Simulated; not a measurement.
All-electron atom: Rn2+ in [Hg] 6p4.

Calculated with a radial shooting solver on a logarithmic mesh with Libxc functionals: scalar-relativistic Kohn-Sham, LDA (Slater exchange, Perdew-Wang correlation), spin-polarised, spherical densities, finite nucleus; open shells are filled with parallel spins first (spin-orbit coupling, left out, can overturn this in heavy ions); Fermi nuclear charge, rms radius 5.6915 fm.

Energy parts (eV):
part                       energy
total                  -640393.14
kinetic                 733586.21
electron-nucleus      -1604788.01
Hartree                 241874.90
exchange-correlation    -11066.23

Orbitals (lengths in bohr, moments of r in powers of bohr; r(max) is where P^2 peaks; r(90%) holds 90 % of the orbital's charge):
| orbital | occ. | eigenvalue (eV) | <r^2> | r(90%) | <1/r> | r(max) |
|---|---|---|---|---|---|---|
| 1s up | 1 | -98496.96 | 0.0003157 | 0.0277 | 109.1 | 0.009136 |
| 1s down | 1 | -98496.90 | 0.0003157 | 0.0277 | 109.1 | 0.009136 |
| 2s up | 1 | -17955.89 | 0.004758 | 0.0986 | 25.68 | 0.05346 |
| 2s down | 1 | -17955.86 | 0.004758 | 0.0986 | 25.68 | 0.05346 |
| 2p up | 3 | -15242.42 | 0.004121 | 0.0948 | 22.17 | 0.04491 |
| 2p down | 3 | -15242.38 | 0.004121 | 0.0948 | 22.17 | 0.04491 |
| 3s up | 1 | -4418.700 | 0.03052 | 0.240 | 9.507 | 0.1509 |
| 3s down | 1 | -4418.666 | 0.03052 | 0.240 | 9.507 | 0.1509 |
| 3p up | 3 | -3651.069 | 0.03199 | 0.248 | 8.502 | 0.1520 |
| 3p down | 3 | -3651.031 | 0.03199 | 0.248 | 8.502 | 0.1520 |
| 3d up | 5 | -2912.405 | 0.02653 | 0.233 | 7.948 | 0.1239 |
| 3d down | 5 | -2912.371 | 0.02653 | 0.233 | 7.948 | 0.1239 |
| 4s up | 1 | -1067.782 | 0.1437 | 0.511 | 4.122 | 0.3376 |
| 4s down | 1 | -1067.729 | 0.1437 | 0.511 | 4.122 | 0.3376 |
| 4p up | 3 | -816.2593 | 0.1657 | 0.552 | 3.678 | 0.3578 |
| 4p down | 3 | -816.2018 | 0.1657 | 0.552 | 3.678 | 0.3578 |
| 4d up | 5 | -539.2545 | 0.1834 | 0.592 | 3.317 | 0.3623 |
| 4d down | 5 | -539.1915 | 0.1834 | 0.592 | 3.317 | 0.3623 |
| 4f up | 7 | -237.1147 | 0.1963 | 0.639 | 2.951 | 0.3203 |
| 4f down | 7 | -237.0471 | 0.1963 | 0.639 | 2.952 | 0.3203 |
| 5s up | 1 | -221.6291 | 0.6605 | 1.09 | 1.795 | 0.7191 |
| 5s down | 1 | -221.4861 | 0.6602 | 1.09 | 1.795 | 0.7191 |
| 5p up | 3 | -147.8541 | 0.8517 | 1.25 | 1.547 | 0.8000 |
| 5p down | 3 | -147.6909 | 0.8504 | 1.25 | 1.547 | 0.8000 |
| 5d up | 5 | -66.3357 | 1.323 | 1.59 | 1.223 | 0.9352 |
| 5d down | 5 | -66.0217 | 1.311 | 1.58 | 1.227 | 0.9345 |
| 6s up | 1 | -41.3294 | 3.646 | 2.58 | 0.7169 | 1.629 |
| 6s down | 1 | -40.2122 | 3.625 | 2.58 | 0.7211 | 1.620 |
| 6p up | 3 | -25.7475 | 5.611 | 3.23 | 0.5688 | 1.979 |
| 6p down | 1 | -24.5241 | 5.684 | 3.26 | 0.5673 | 1.974 |

The highest occupied level is 6p down at -24.524 eV. For comparison, the ionisation energy in NIST's Atomic Spectra Database is 29 eV (semi-empirical). In exact Kohn-Sham theory the highest level is minus the ionisation energy, but local and semilocal functionals leave it too shallow, through self-interaction and a potential that decays too fast; potentials with the right tail come closer. The spin density at the nucleus is -11.77 e/bohr^3 (1s -1.09, 2s 0.30, 3s 0.24, 4s -0.05, 5s -0.21, 6s -10.96). Summed over all electrons, <r^2> = 55.80 bohr^2, which gives a Langevin (diamagnetic) susceptibility term of -44.2 x 10^-6 cm^3/mol.

The calculation behind this took 0.38 s (wall time) on one thread (processor not recorded).
